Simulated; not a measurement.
Reactions of C$_{2}$H$_{7}$BSe, SMILES `BC(C)[SeH]`.

Computed with an electronic-structure code on PBE0-D4/def2-TZVP structures; ΔE is electronic, products minus reactants. CBS: MP2 limit from def2 TZ/QZ plus the TZ coupled-cluster correction, frozen cores. This one scheme is used for every species. For As, Br, Ge, Se outer-core shells are correlated without core-valence functions, which leaves a few kJ/mol of doubt a bond. Scalar relativity is left out up to krypton. Each species was taken in one conformer, which may not be the lowest. Close contacts that the SMILES don't draw, and that count in the energies: Br···B 2.40 Å in `B[SiH](Br)N=C`; Se···B 2.25 Å in `B[SiH](F)[SeH]`.

```json
{"reaction": "`BC(C)[SeH]` + `N=CO` → `BOC=N` + `CC[SeH]`", "HF/CBS(def2) (kJ/mol)": "-126"}
{"reaction": "`BC(C)[SeH]` + `C=N[SiH](O)Br` → `B[SiH](Br)N=C` + `CC(O)[SeH]`", "HF/CBS(def2) (kJ/mol)": "251"}
{"reaction": "`BC(C)[SeH]` + `O[SiH](F)[SeH]` → `B[SiH](F)[SeH]` + `CC(O)[SeH]`", "HF/CBS(def2) (kJ/mol)": "267"}
{"reaction": "`BC(C)[SeH]` + `BC` → `BCC(B)C` + H₂Se", "HF/CBS(def2) (kJ/mol)": "44"}
{"reaction": "`BC(C)[SeH]` + `C=C[NH][GeH3]` → `B[N]([GeH3])C=C` + `CC[SeH]`", "HF/CBS(def2) (kJ/mol)": "-138"}
{"reaction": "`BC(C)[SeH]` + `O=[C](O)[GeH3]` → `BO[C](=O)[GeH3]` + `CC[SeH]`", "HF/CBS(def2) (kJ/mol)": "-122"}
{"reaction": "`BC(C)[SeH]` + `OBCCO` → `BCCBO` + `CC(O)[SeH]`", "HF/CBS(def2) (kJ/mol)": "11"}
{"reaction": "`BC(C)[SeH]` + `[SiH3]C[AsH2]` → `B[AsH]C[SiH3]` + `CC[SeH]`", "HF/CBS(def2) (kJ/mol)": "-18"}
{"reaction": "`BC(C)[SeH]` + `CSC=N` → `BN=CSC` + `CC[SeH]`", "HF/CBS(def2) (kJ/mol)": "-110"}
{"reaction": "`BC(C)[SeH]` + `F[SiH2][SeH]` → `B[Se][SiH2]F` + `CC[SeH]`", "HF/CBS(def2) (kJ/mol)": "-81"}
```

Question: Give the CCSD(T)/CBS values in the same order. (Estimate.)

Answer: Computed: -112, 208, 207, -11, -151, -108, 6, -27, -116, -87 kJ/mol.

Largest T1 diagnostic: 0.015, for `BO[C](=O)[GeH3]`.

Wall times of runs on species here (3 to 15 atoms): PBE0-D4/def2-TZVP relaxation (24 runs), 3.7 s to 2.7 min each on 2 to 4 threads, plus one NVIDIA H100 GPU for one of the runs; PBE0-D4/def2-TZVP vibrational analysis (13 runs), 4.5 s to 3.5 min each on 2 to 4 threads. They ran on various AMD EPYC, Arm Neoverse and Intel Xeon processors (where recorded). Some hosts and some GPUs were shared, and the program was a development build.
